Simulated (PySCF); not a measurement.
**[Tl(NC)2]−: one run**

[Tl(NC)2]− (singlet). PySCF 2.14.0, RKS B3LYP, Tl def2-SVP with ECP60, N def2-SVP, C def2-SVP; non-relativistic Hamiltonian with scalar-relativistic core potentials where named; density fitting; no spin-orbit coupling. Purpose: singlet excitations, Tamm-Dancoff B3LYP.

```python
mol = gto.M(atom='''
Tl    -1.33942     0.12844     0.00000
N      0.24785    -0.02377     1.80181
C      0.59015    -0.05659     2.93347
N      0.24785    -0.02377    -1.80181
C      0.59015    -0.05659    -2.93347''',
    basis={'Tl': 'def2-SVP', 'N': 'def2-SVP', 'C': 'def2-SVP'},
    ecp={'Tl': 'def2-SVP'},
    charge=-1, spin=0)
mf = dft.RKS(mol, xc='B3LYP')
mf.grids.atom_grid = (50, 194)
mf = mf.density_fit()  # fitting sets: Tl def2-universal-JKFIT, N def2-universal-JKFIT, C def2-universal-JKFIT
mf.conv_tol = 1e-08; mf.max_cycle = 55
mf.kernel(dm0)  # dm0: converged density of the relaxed state
td = mf.TDA(); td.nstates = 8; td.kernel()
```

Run from Python with OMP_NUM_THREADS=2; the lines above give its settings. Where DIIS fails, smearing, a level shift and second-order steps follow.
It took 16 s on 2 threads of Arm Neoverse V1, with other jobs on the host, from an already converged density.

Problem. Where do the frontier levels lie, over both spins?

Solution. HOMO -2.65 eV, LUMO 1.95 eV. 

Problem. What are the Mulliken charges and spins?

Solution. 
| atom | charge (e) | spin (e) |
| --- | --- | --- |
| Tl1 | 0.285 | 0.000 |
| N2 | -0.248 | 0.000 |
| C3 | -0.394 | 0.000 |
| N4 | -0.248 | 0.000 |
| C5 | -0.394 | 0.000 |

Problem. Which singlet excitations follow (Tamm-Dancoff, 8 states)?

Solution. 
```tsv
state	eV	oscillator strength
1	3.92	0.0409
2	4.14	0.0000
3	4.90	0.0149
4	5.19	0.0000
5	5.24	0.0105
6	5.39	0.0043
7	5.86	0.1231
8	5.91	0.0383
```
For an anion in a basis without diffuse functions, states above the detachment energy aren't bound: they are resonances at best, or continuum confined by the basis.
Functionals without range separation put charge-transfer states too low; the basis has no diffuse functions.

The geometry was relaxed with r2SCAN (Tl def2-SVP with ECP60, N def2-SVP, C def2-SVP).
